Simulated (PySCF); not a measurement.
## Two-component Hartree-Fock for Db⁶⁸⁺ (dubnium, charge +68)

Start: [Kr] 4d1; 4d3/2 filled at m_j = +3/2. Calculated with PySCF 2.14 in an uncontracted even-tempered set (15 s from 14 bohr⁻², ratio 2.8; 14 p from 18 bohr⁻², ratio 2.8; 9 d from 18 bohr⁻², ratio 2.8; 3 f from 63 bohr⁻², ratio 3): generalised Hartree-Fock with the X2C-1e Hamiltonian and a Gaussian nucleus; one run each with spin-orbit coupling (SO) switched off, then screened by Boettger's factors.

```json
{"spinor shell": "1s1/2", "electrons": "2", "ε, spin-free (eV)": "-166289.3", "ε, screened SO (eV)": "-166090.7", "weight of nominal j (screened SO)": "1.000", "rms radius, screened SO (bohr)": "0.0123"}
{"spinor shell": "2s1/2", "electrons": "2", "ε, spin-free (eV)": "-36501.7", "ε, screened SO (eV)": "-36435.0", "weight of nominal j (screened SO)": "1.000", "rms radius, screened SO (bohr)": "0.0499"}
{"spinor shell": "2p1/2", "electrons": "2", "ε, spin-free (eV)": "-29680.5", "ε, screened SO (eV)": "-35436.3", "weight of nominal j (screened SO)": "1.000", "rms radius, screened SO (bohr)": "0.0412"}
{"spinor shell": "2p3/2", "electrons": "4", "ε, spin-free (eV)": "-29680.5", "ε, screened SO (eV)": "-27867.4", "weight of nominal j (screened SO)": "1.000", "rms radius, screened SO (bohr)": "0.0526"}
{"spinor shell": "3s1/2", "electrons": "2", "ε, spin-free (eV)": "-12724.1", "ε, screened SO (eV)": "-12700.0", "weight of nominal j (screened SO)": "1.000", "rms radius, screened SO (bohr)": "0.127"}
{"spinor shell": "3p1/2", "electrons": "2", "ε, spin-free (eV)": "-10841.2", "ε, screened SO (eV)": "-12256.9", "weight of nominal j (screened SO)": "1.000", "rms radius, screened SO (bohr)": "0.120"}
{"spinor shell": "3p3/2", "electrons": "4", "ε, spin-free (eV)": "-10841.2", "ε, screened SO (eV)": "-10371.6", "weight of nominal j (screened SO)": "1.000", "rms radius, screened SO (bohr)": "0.141"}
{"spinor shell": "3d3/2", "electrons": "4", "ε, spin-free (eV)": "-9523.3", "ε, screened SO (eV)": "-9726.5", "weight of nominal j (screened SO)": "1.000", "rms radius, screened SO (bohr)": "0.121"}
{"spinor shell": "3d5/2", "electrons": "6", "ε, spin-free (eV)": "-9523.3", "ε, screened SO (eV)": "-9371.2", "weight of nominal j (screened SO)": "1.000", "rms radius, screened SO (bohr)": "0.126"}
{"spinor shell": "4s1/2", "electrons": "2", "ε, spin-free (eV)": "-6000.4", "ε, screened SO (eV)": "-5991.9", "weight of nominal j (screened SO)": "1.000", "rms radius, screened SO (bohr)": "0.267"}
{"spinor shell": "4p1/2", "electrons": "2", "ε, spin-free (eV)": "-5326.7", "ε, screened SO (eV)": "-5803.0", "weight of nominal j (screened SO)": "1.000", "rms radius, screened SO (bohr)": "0.258"}
{"spinor shell": "4d3/2", "electrons": "1", "ε, spin-free (eV)": "-4824.6", "ε, screened SO (eV)": "-4894.6", "weight of nominal j (screened SO)": "1.000", "rms radius, screened SO (bohr)": "0.273"}
```

Problem. Where does 4p3/2 lie, and what is the 4p spin-orbit splitting (screened SO)?

Solution. At -5164.9 eV, 638.18 eV above 4p1/2.

| quantity | spin-free | screened SO |
| --- | --- | --- |
| E (hartree) | -35342.92945 | -35568.23974 |
| M_J | 3/2 | 3/2 |
| ⟨J²⟩ | 4.100 | 3.750 |
| ⟨L²⟩ | 6.000 | 6.407 |
| ⟨S²⟩ | 0.750 | 1.157 |

Each row is a mean over spinors that exchange with the open shell spreads, by up to 20.953 eV (4p1/2).

Breit and QED terms are absent; they matter most for the inner s and p1/2 levels.

Densities and radii are taken from the X2C orbitals without a picture-change correction, which distorts them close to the nucleus.

Without spin-orbit coupling the j labels of p, d and f shells carry no meaning; the spin-free column gives the mean over the occupied spinors of each nl shell, and its ⟨J²⟩ belongs to a mixture of degenerate components.
